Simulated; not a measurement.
Results of a calculation; reference values are marked as such.
All-electron atom: Pb IX in [Xe] 4f13 5d7 (not the ground configuration).

Code: a radial shooting solver on a logarithmic mesh with Libxc functionals. Model: non-relativistic Kohn-Sham, PBE, spin-polarised, spherical densities, point nucleus; open shells are filled with parallel spins first (spin-orbit coupling, left out, can overturn this in heavy ions); relativity is left out, which matters for an element this heavy.

Energy parts (hartree):
total: -19505.0156
kinetic: 19500.7491
electron-nucleus: -46052.1752
Hartree: 7404.0382
exchange-correlation: -357.6277

Orbitals (lengths in bohr, moments of r in powers of bohr):
orbital,occ.,eigenvalue (hartree),<r>
1s up,1,-2908.146,0.01846
1s down,1,-2908.146,0.01846
2s up,1,-494.2753,0.07762
2s down,1,-494.2560,0.07762
2p up,3,-476.1522,0.06556
2p down,3,-476.1378,0.06556
3s up,1,-121.8075,0.1952
3s down,1,-121.7588,0.1952
3p up,3,-113.1901,0.1858
3p down,3,-113.1454,0.1857
3d up,5,-97.10881,0.1619
3d down,5,-97.07072,0.1619
4s up,1,-30.81551,0.4250
4s down,1,-30.75538,0.4250
4p up,3,-27.02943,0.4273
4p down,3,-26.96839,0.4274
4d up,5,-20.04403,0.4305
4d down,5,-19.97956,0.4306
4f up,7,-10.59057,0.4358
4f down,6,-10.52000,0.4356
5s up,1,-8.65567,0.9166
5s down,1,-8.54641,0.9158
5p up,3,-7.32412,0.9685
5p down,3,-7.21304,0.9684
5d up,5,-5.07555,1.112
5d down,2,-4.96589,1.116

The highest occupied level is 5d down at -135.13 eV. Spin moment in Bohr magnetons: 4. The spin density at the nucleus is -2.685 e/bohr^3 (1s -0.075, 2s -0.677, 3s -2.027, 4s 1.380, 5s -1.286). Summed over all electrons, <r^2> = 25.36 bohr^2, which gives a Langevin (diamagnetic) susceptibility term of -20.1 x 10^-6 cm^3/mol.

The run behind this took 0.28 s (wall time) on one thread (processor not recorded).
